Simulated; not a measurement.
Program: an electronic-structure code. Geometries: PBE0-D4/def2-TZVP. ΔE: electronic, gas phase. CBS: MP2 limit from def2 TZ/QZ plus the TZ coupled-cluster correction, frozen cores. This one scheme is used for every species. DFT in def2-TZVPP. B3LYP here is the variant with VWN-RPA as its local correlation; programs differ in this. Each species was taken in one conformer, which may not be the lowest.

Reaction (ligand exchange at the Si–C bond): `[SiH3][C@@H]1N[Si@H]1Cl` + `[NH2][Al]([NH2])[F]` → `[NH2][Al]([F])[NH][SiH3]` + `Cl[SiH]1CN1`

`[SiH3][C@@H]1N[Si@H]1Cl`:

```xyz
11

Si   -1.352   -0.717    0.849
C     0.090   -0.429   -0.291
N     1.344    0.121    0.399
Si    0.767    1.191   -0.783
Cl    1.679    1.343   -2.602
H    -1.072   -1.821    1.808
H    -1.627    0.523    1.622
H    -2.557   -1.071    0.050
H     0.272   -1.199   -1.045
H     2.167   -0.461    0.365
H     0.288    2.520   -0.373
```

`[NH2][Al]([NH2])[F]`:

```xyz
8

N     0.336   -0.111   -1.536
Al   -0.474   -0.269    0.016
N     0.155    0.390    1.520
F    -1.910   -1.083    0.065
H    -0.023   -0.488   -2.397
H     1.211    0.359   -1.696
H     1.014    0.903    1.621
H    -0.308    0.300    2.409
```

`[NH2][Al]([F])[NH][SiH3]`:

Cartesian coordinates in Å:
```
N -0.503 -2.071 0.193
Al 0.812 -0.982 0.591
F 2.150 -1.581 1.348
N 0.781 0.752 0.217
Si -0.450 1.669 -0.562
H -0.505 -3.057 0.394
H -1.356 -1.798 -0.266
H 1.598 1.280 0.498
H 0.019 2.302 -1.827
H -1.557 0.729 -0.887
H -0.989 2.756 0.301
```

`Cl[SiH]1CN1`:

Z-matrix (Å, degrees):
```
Si
C 1 1.820
N 1 1.691 2 50.7
Cl 1 2.045 2 118.3 3 109.1
H 1 1.471 2 128.4 3 -98.9
H 2 1.090 1 116.2 3 -107.1
H 2 1.087 1 125.6 3 100.1
H 3 1.007 1 132.3 2 110.3
```

**Question.** Is it downhill or uphill in electronic energy at CCSD(T)/CBS, and by how much? (Estimate.)

**Answer.** Computed: Downhill: ΔE = -52.9 kJ/mol.

**Question.** What do these levels give: PBE-D4, r2SCAN-D4, PBE0-D4, ωB97X-V, ωB97M-V, r2SCAN, B3LYP, SCS-MP2/def2-TZVPP, CCSD(T)/def2-TZVPP, SCS-MP2/def2-QZVPP, MP2/CBS(def2), CCSD/CBS(def2)? (Estimate.)

**Answer.** The calculation gave: PBE-D4 -47.1, r2SCAN-D4 -53.7, PBE0-D4 -50.8, ωB97X-V -54.7, ωB97M-V -54.3, r2SCAN -54.1, B3LYP -55.8, SCS-MP2/def2-TZVPP -57.0, CCSD(T)/def2-TZVPP -54.7, SCS-MP2/def2-QZVPP -56.1, MP2/CBS(def2) -52.7, CCSD/CBS(def2) -54.7 kJ/mol.

Largest T1 diagnostic among the species: 0.012.

In def2-TZVPP, CCSD(T) changes the Hartree–Fock value by +10.8 kJ/mol (the triples alone add +1.8 kJ/mol) and MP2 changes it by +11.0 kJ/mol. From PBE to PBE0 (25 % exact exchange), in def2-TZVPP and without D4, ΔE moves by −3.5 kJ/mol.

Wall times of runs on species here (8 to 11 atoms): PBE-D4/def2-TZVPP single point (4 runs), 2.2 to 6.5 s each; r2SCAN-D4/def2-TZVPP single point (4 runs), 4.3 to 7 s each; wB97X-V/def2-TZVPP single point (4 runs), 7 to 10 s each; MP2/def2-QZVPP single point (3 runs), 17 to 25 s each; PBE0-D4/def2-TZVP relaxation (4 runs), 27 to 37 s each; PBE0-D4/def2-TZVP vibrational analysis (3 runs), 2.3 to 2.9 min each. They ran on 2 to 4 threads of various Arm Neoverse and Intel Xeon processors (where recorded). Some hosts were shared, and the program was a development build.
